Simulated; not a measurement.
A set of 12 reactions (ligand exchange), with CCSD(T)/CBS values in kJ/mol:

| reaction | ΔE |
| --- | --- |
| `[SiH3][SiH2][TeH]` + H–F → `F[SiH2][TeH]` + SiH₄ | -121.6 |
| `C=C[Si](O)(Cl)OC` + HCl → `C=C[Si](O)(Cl)Cl` + CH₃OH | 14.1 |
| `CO[SiH](F)S[SiH2]Cl` + NH₃ → `CO[SiH](N)F` + `S[SiH2]Cl` | 0.2 |
| `[CH3][GaH][CH3]` + H₂S → `[CH3][GaH][SH]` + CH₄ | -122.7 |
| `FBO[SiH2][SiH3]` + NH₃ → `N[SiH2]OBF` + SiH₄ | -71.3 |
| `[F][Ti]([F])([F])[Cl]` + `OCC(F)(F)F` → `FC(F)(F)C[O][Ti]([F])([F])[F]` + HCl | 9.3 |
| `C[SiH](S)C#N` + CH₃SH → `CS[SiH](C)S` + `C#N` | -26.2 |
| `[OH][Ga]([OH])[SeH]` + HBr → `[OH][Ga]([OH])[Br]` + H₂Se | -22.3 |
| `[NH2][Ti]([NH2])([NH2])[Cl]` + `CNC` → `C[N](C)[Ti]([NH2])([NH2])[NH2]` + HCl | 91.2 |
| `C[S][Al]([F])[SiH3]` + `N=C([SiH3])S` → `N=C([SiH3])S[SiH3]` + `C[S][AlH][F]` | -39.9 |
| `C=C[SiH](F)[SiH2]F` + `BO` → `BO[SiH](F)C=C` + `F[SiH3]` | -127.3 |
| `[NH2][Hf]([Cl])([Cl])[Cl]` + HI → `[Cl][Hf]([Cl])([Cl])[I]` + NH₃ | -78.3 |

Computed with an electronic-structure code on PBE0-D4/def2-TZVP structures; ΔE is electronic, products minus reactants. CBS: MP2 limit from def2 TZ/QZ plus the TZ coupled-cluster correction, frozen cores. This one scheme is used for every species. Functionals use def2-TZVPP. B3LYP here is the variant with VWN-RPA as its local correlation; programs differ in this. def2 core potentials past Kr. For Br, Ga, Hf, I, Se, Te, Ti outer-core shells are correlated without core-valence functions, which leaves a few kJ/mol of doubt a bond. Scalar relativity is left out up to krypton. One conformer a species, not always the lowest.

Problem. Give the mean, mean absolute and largest difference (level minus CCSD(T)/CBS, kJ/mol) for: PBE-D4, r2SCAN-D4, PBE0-D4, B3LYP-D4, ωB97X-V, ωB97M-V, PBE, r2SCAN, B3LYP, HF/def2-TZVPP, SCS-MP2/def2-TZVPP, CCSD/def2-TZVPP, CCSD(T)/def2-TZVPP, HF/CBS(def2). (Estimate.)

Solution. Computed: 
```csv
level,mean,mean absolute,largest
PBE-D4,7.2,9.8,31.5
r2SCAN-D4,2.1,4.9,11.6
PBE0-D4,5.3,7.6,20.6
B3LYP-D4,1.2,3.4,8.8
ωB97X-V,1.9,4.4,12.2
ωB97M-V,-0.1,4.6,-10.8
PBE,7.6,10.2,30.3
r2SCAN,2.2,5.7,14.9
B3LYP,1.7,8.8,19.8
HF/def2-TZVPP,-4.8,15.7,35.3
SCS-MP2/def2-TZVPP,-3.1,5.3,-13.8
CCSD/def2-TZVPP,-0.1,5.2,8.9
CCSD(T)/def2-TZVPP,0.3,2.7,4.8
HF/CBS(def2),-5.2,16.5,-36.7
```

The largest T1 diagnostic in the set is 0.025, for `[NH2][Ti]([NH2])([NH2])[Cl]` (customary mark 0.02).

CCSD(T)/CBS is a level of theory with its own doubt, and the functionals carry their triple-zeta basis error, so these figures describe this set and don't rank the functionals.

Wall times of runs on species here (2 to 19 atoms): PBE-D4/def2-TZVPP single point (43 runs), 0.2 to 39 s each on 2 to 4 threads, plus one NVIDIA H100 GPU for 6 of the runs; r2SCAN-D4/def2-TZVPP single point (43 runs), 0.45 to 21 s each on 2 to 4 threads, plus one NVIDIA H100 GPU for 6 of the runs; wB97M-V/def2-TZVPP single point (43 runs), 0.55 to 39 s each on 2 to 4 threads, plus one NVIDIA H100 GPU for 6 of the runs; PBE0-D4/def2-TZVP vibrational analysis (32 runs), 1.2 s to 4 min each on 2 to 4 threads, plus one NVIDIA H100 GPU for 3 of the runs. They ran on various AMD EPYC, Arm Neoverse and Intel Xeon processors (where recorded). Some hosts and some GPUs were shared, and the program was a development build.
